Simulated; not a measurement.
Reactions of BH₅O₃Si, SMILES `OB(O)O[SiH3]`.

Calculated with an electronic-structure code (gas phase, PBE0-D4/def2-TZVP geometries, no zero-point term in ΔE). CCSD(T)/CBS adds triple-zeta CCSD(T) − MP2 to the extrapolated MP2 energy (def2 sets, frozen cores). This one scheme is used for every species. DFT in def2-TZVPP. def2 core potentials past Kr. For In, Te outer-core shells are correlated without core-valence functions, which leaves a few kJ/mol of doubt a bond. One conformer a species, not always the lowest.

```tsv
reaction	PBE0-D4 (kJ/mol)	CCSD(T)/CBS(def2) (kJ/mol)
`OB(O)O[SiH3]` + `CB(C)S` → `CB([SiH3])S` + `COB(O)O`	189	204
`OB(O)O[SiH3]` + `O=Cc1cccs1` → `OB(O)c1cccs1` + `O=CO[SiH3]`	76	80
`OB(O)O[SiH3]` + `CB(O)F` → `CB(F)O[SiH3]` + `OB(O)O`	5	4
`OB(O)O[SiH3]` + `CC(C)[TeH]` → `CC(C)[Te]B(O)O` + `O[SiH3]`	84	85
`OB(O)O[SiH3]` + `C[O][In]([NH2])[SH]` → `NB(O)O[SiH3]` + `C[O][In]([OH])[SH]`	18	18
`OB(O)O[SiH3]` + `F[Si](F)(F)[SiH3]` → `OB([SiH3])O[SiH3]` + `O[Si](F)(F)F`	32	23
`OB(O)O[SiH3]` + `[CH3][Al]([CH3])[Cl]` → `[CH3][Al]([SiH3])[Cl]` + `COB(O)O`	165	184
`OB(O)O[SiH3]` + `[F][AlH][SH]` → `[F][AlH][S][SiH3]` + `OB(O)O`	17	28
`OB(O)O[SiH3]` + `OB(Cl)CF` → `FCB(Cl)O[SiH3]` + `OB(O)O`	-10	-11
`OB(O)O[SiH3]` + `[CH3][AlH][Te][SiH3]` → `OB(O)[Te][SiH3]` + `[CH3][AlH][O][SiH3]`	59	54
```

Largest T1 diagnostic: 0.016, for `C[O][In]([OH])[SH]`.

Wall-clock times of runs on species here: PBE0-D4/def2-TZVP vibrational analysis (22 runs), 22 s to 6.7 min each. They ran on 2 to 4 threads of various AMD EPYC, Arm Neoverse and Intel Xeon processors (where recorded), plus one NVIDIA H100 GPU for one of the runs. Some shared hosts and GPUs; development build.
